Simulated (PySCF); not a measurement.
Isomers of C6H10NOP, mass 143.050 u with the commonest isotopes. Theory: PBE0/pcSseg-1 in PySCF (dipole) on a GFN2-xTB geometry, gas phase. One conformer each, none proved a minimum here; rigid rotors.

Question: Order these by out-of-plane moment Σ m c² = (Ia + Ib − Ic)/2, smallest first.
A. `[CH3:1]/[CH:2]=[CH:3]\[P@H:4](=[O:5])[CH2:6][CH2:7][C:8]#[N:9]` with C2–C3–P4–O5 -167°, C3–P4–C6–C7 180°, P4–C6–C7–C8 69°
B. `[CH2:1]=[CH:2][CH2:3][P:4]([CH2:5][OH:6])[CH2:7][C:8]#[N:9]` with C1–C2–C3–P4 -113°, C2–C3–P4–C5 175°, C3–P4–C5–O6 74°, P4–C5–O6–H 68°, C3–P4–C7–C8 169°
C. `Cc1ocpc1N(C)C`
D. `[CH:1]#[C:2][P@:3]([CH3:4])(=[NH:5])[CH2:6][C:7]([CH3:8])=[O:9]` with C2–P3–C6–C7 -175°, P3–C6–C7–C8 -93°
E. `[CH3:1][P:2]([CH3:3])(=[O:4])[n:5]1[cH:6][cH:7][cH:8][cH:9]1` with C1–P2–N5–C6 125°

Answer: C (24.66 u·Å²), B (29.48 u·Å²), A (61.52 u·Å²), E (71.98 u·Å²), D (84.08 u·Å²).

Question: Order these by rotational constant B, largest first.
A. `Cc1ocpc1N(C)C`
B. `[CH:1]#[C:2][P@:3]([CH3:4])(=[NH:5])[CH2:6][C:7]([CH3:8])=[O:9]` with C2–P3–C6–C7 -175°, P3–C6–C7–C8 -93°
C. `[CH3:1][P:2]([CH3:3])(=[O:4])[n:5]1[cH:6][cH:7][cH:8][cH:9]1` with C1–P2–N5–C6 125°
D. `[CH2:1]=[CH:2][CH2:3][P:4]([CH2:5][OH:6])[CH2:7][C:8]#[N:9]` with C1–C2–C3–P4 -113°, C2–C3–P4–C5 175°, C3–P4–C5–O6 74°, P4–C5–O6–H 68°, C3–P4–C7–C8 169°

Answer: A (1367 MHz), C (1042 MHz), D (1003 MHz), B (912.4 MHz).

Question: Order these by rotational constant A, smallest first.
A. `[CH2:1]=[CH:2][CH2:3][P:4]([CH2:5][OH:6])[CH2:7][C:8]#[N:9]` with C1–C2–C3–P4 -113°, C2–C3–P4–C5 175°, C3–P4–C5–O6 74°, P4–C5–O6–H 68°, C3–P4–C7–C8 169°
B. `[CH3:1][P:2]([CH3:3])(=[O:4])[n:5]1[cH:6][cH:7][cH:8][cH:9]1` with C1–P2–N5–C6 125°
C. `[CH:1]#[C:2][P@:3]([CH3:4])(=[NH:5])[CH2:6][C:7]([CH3:8])=[O:9]` with C2–P3–C6–C7 -175°, P3–C6–C7–C8 -93°
D. `Cc1ocpc1N(C)C`

Answer: A (1507 MHz), D (1948 MHz), C (2479 MHz), B (2678 MHz).

```json
{"SMILES": "C=CCP(CO)CC#N", "point group": "C1", "Ia (u·Å²)": "335.37", "Ib (u·Å²)": "504.01", "Ic (u·Å²)": "780.42", "κ": "-0.17", "μa (D)": "3.17", "μb (D)": "0.65", "μc (D)": "0.64"}
{"SMILES": "Cc1ocpc1N(C)C", "point group": "C1", "Ia (u·Å²)": "259.44", "Ib (u·Å²)": "369.60", "Ic (u·Å²)": "579.72", "κ": "-0.08", "μa (D)": "1.07", "μb (D)": "1.32", "μc (D)": "0.31"}
{"SMILES": "C#C[P@](C)(=N)CC(C)=O", "point group": "C1", "Ia (u·Å²)": "203.90", "Ib (u·Å²)": "553.92", "Ic (u·Å²)": "589.67", "κ": "-0.93", "μa (D)": "2.85", "μb (D)": "0.06", "μc (D)": "1.14"}
{"SMILES": "C/C=C\\[P@H](=O)CCC#N", "point group": "C1", "Ia (u·Å²)": "258.08", "Ib (u·Å²)": "551.59", "Ic (u·Å²)": "686.64", "κ": "-0.71", "μa (D)": "3.13", "μb (D)": "2.02", "μc (D)": "3.89"}
{"SMILES": "CP(C)(=O)n1cccc1", "point group": "Cs", "Ia (u·Å²)": "188.72", "Ib (u·Å²)": "485.11", "Ic (u·Å²)": "529.86", "κ": "-0.90", "μa (D)": "0.50", "μb (D)": "3.69", "μc (D)": "0.02"}
```

Time and hardware: 5 timed runs behind this (PBE0/pcSseg-1 NMR shielding; inputs of 19 atoms) took 36 s to 1.9 min of wall time each (median 46 s), on one thread of Arm Neoverse V1 or Arm Neoverse V2 (where recorded). Some hosts were shared with other jobs, which can slow a run.
